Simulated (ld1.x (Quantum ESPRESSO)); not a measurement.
**Np (Z = 93): variants of one TM potential**

Base potential:

Np, norm-conserving Troullier–Martins (Kleinman–Bylander form), made with ld1.x (Quantum ESPRESSO) 7.5 (PBE, scalar-relativistic). Core [Xe] 4f14 5d10, reference 5f4 6s2 6p6 6d1 7s2 7p0. Waves: 6p (bound): rc 3.10 bohr; 6d (bound): rc 2.60 bohr; 5f (bound): rc 1.40 bohr; 6s (bound): rc 1.90 bohr. Local part: the s channel. Core correction: a·sin(br)/r model core inside 1.10 bohr.

Occupied shells without a wave of their own: 7s. They enter only through the test configuration that unscreens the potential, and ld1.x also counts them in the model core charge.

Cutoffs, loose and tight: the cutoffs (Ry, on a coarse ladder) from which the occupation-weighted sum of valence levels, in a spherical-Bessel basis at the reference potential, stays within 10 and 1 mRy of its value at 400 Ry. They do not see the model core or the augmentation charge, which bear on the density cutoff. Test errors are all-electron minus pseudo excitation energies from the reference, over the configurations 5f4 6s2 6p6 6d1 7s1 7p0; 5f4 6s2 6p6 6d1 7s0 7p0; 5f4 6s2 6p6 6d0 7s0 7p0; 5f3 6s2 6p6 6d0 7s0 7p0; 5f5 6s2 6p6 6d1 7s0 7p0; 5f3 6s2 6p6 6d2 7s2 7p0; 5f4 6s2 6p6 6d1 7s1 7p1. A dash means not determined; rows that change the core or the reference have their own tests.

With those shells counted twice in exchange and correlation these files are broken, and their errors move erratically; no question is asked of them.

```csv
change,outcome,"cutoff, loose","cutoff, tight",bound ghosts,largest test error (meV)
base,"generated, misses its reference levels by 0.35 eV",110 Ry,140 Ry,none,-2968
wave 6p (bound): rc 3.10 bohr becomes 6p (bound): rc 2.12 bohr,"generated, misses its reference levels by 0.35 eV",110 Ry,140 Ry,none,-3115
wave 6p (bound): rc 3.10 bohr becomes 6p (bound): rc 2.64 bohr,"generated, misses its reference levels by 0.35 eV",110 Ry,140 Ry,none,-3026
wave 6p (bound): rc 3.10 bohr becomes 6p (bound): rc 3.14 bohr,"generated, misses its reference levels by 0.35 eV",110 Ry,140 Ry,none,-2968
wave 6p (bound): rc 3.10 bohr becomes 6p (bound): rc 3.66 bohr,"generated, misses its reference levels by 0.35 eV",110 Ry,140 Ry,none,-2960
wave 6p (bound): rc 3.10 bohr becomes 6p (bound): rc 4.04 bohr,"generated, misses its reference levels by 0.35 eV",110 Ry,140 Ry,none,-2980
wave 6p (bound): rc 3.10 bohr becomes 6p (bound): rc 4.44 bohr,failed: run_pseudo: Errors in PS-KS equation,–,–,–,–
```

Reading the sweep of the p radius (base included, trends over the rows without a ghost): The loose cutoff stays near 110 Ry. The median size of the test errors (rows with all tests solved) stays near 892.9 meV. The generation fails at 4.44 bohr.

Timing: 7 timed runs behind this (1 unconverged or failed) lasted 0.76 to 3 s of wall time each (median 3 s), on one thread (processor not recorded).
